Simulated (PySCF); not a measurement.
**Th⁸⁴⁺: ionisation energy**

Th⁸⁴⁺ [He] 2s2 2p2 [2p1/2^2, M_J = 0] → Th⁸⁵⁺ [He] 2s2 2p1 [2p1/2^1, M_J = 1/2], as a difference of total energies. Computed with PySCF 2.14 in an uncontracted even-tempered set (16 s from 82 bohr⁻², ratio 2.4; 13 p from 110 bohr⁻², ratio 2.4; 5 d from 340 bohr⁻², ratio 2.6; 4 f from 510 bohr⁻², ratio 2.6), with the two-component X2C-1e Hamiltonian. Correlated levels: nothing frozen; the 22 highest virtual spinors dropped. "Screened" scales the spin-orbit matrix elements by Boettger's factors to mimic the two-electron term; Breit and QED terms are absent.

```json
{"method": "GHF (spin-free)", "ionisation energy (eV)": "26851.3"}
{"method": "GMP2 (spin-free)", "ionisation energy (eV)": "26851.8"}
{"method": "GHF (screened spin-orbit)", "ionisation energy (eV)": "29470.8"}
{"method": "GMP2 (screened spin-orbit)", "ionisation energy (eV)": "29472.9"}
```

Problem. How much does correlation contribute at GMP2 (screened spin-orbit)?

Solution. 29472.9 − (29470.8) = 2.1 eV, measured against GHF (screened spin-orbit).

For this ion Breit and QED terms and the two-electron picture change, all absent here, outweigh the correlation shift from GHF to GMP2.

The spin-free rows relax to the high-spin LS determinant and lack the spin-orbit shift.

The labels give the starting determinants; with spin-orbit coupling the two ends relaxed to ⟨J²⟩ = 0.00, ⟨L²⟩ = 1.33, ⟨S²⟩ = 1.33 and ⟨J²⟩ = 0.75, ⟨L²⟩ = 2.00, ⟨S²⟩ = 0.75.

For comparison: 29410 ± 200 eV (theoretical estimate listed by NIST; NIST Atomic Spectra Database, ionization energies).
